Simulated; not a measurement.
Results of a calculation; reference values are marked as such.
Species: Sr III. Configuration: [Kr]. Code: a radial shooting solver on a logarithmic mesh with Libxc functionals. Model: scalar-relativistic Kohn-Sham, SOGGA, spin-unpolarised, spherical densities, point nucleus.

X-ray form factor f0, the Fourier transform of the density (f0(0) = 36):

| sin(theta)/lambda (1/angstrom) | f0 (electrons) |
|---|---|
| 0.05 | 35.526 |
| 0.1 | 34.205 |
| 0.15 | 32.294 |
| 0.2 | 30.105 |
| 0.25 | 27.907 |
| 0.3 | 25.869 |
| 0.4 | 22.486 |
| 0.5 | 19.867 |
| 0.6 | 17.665 |
| 0.8 | 13.854 |
| 1 | 10.802 |
| 1.25 | 8.235 |
| 1.5 | 6.768 |
| 2 | 5.312 |

Cost: the calculation behind this needed 0.12 s of wall time on one thread (processor not recorded).
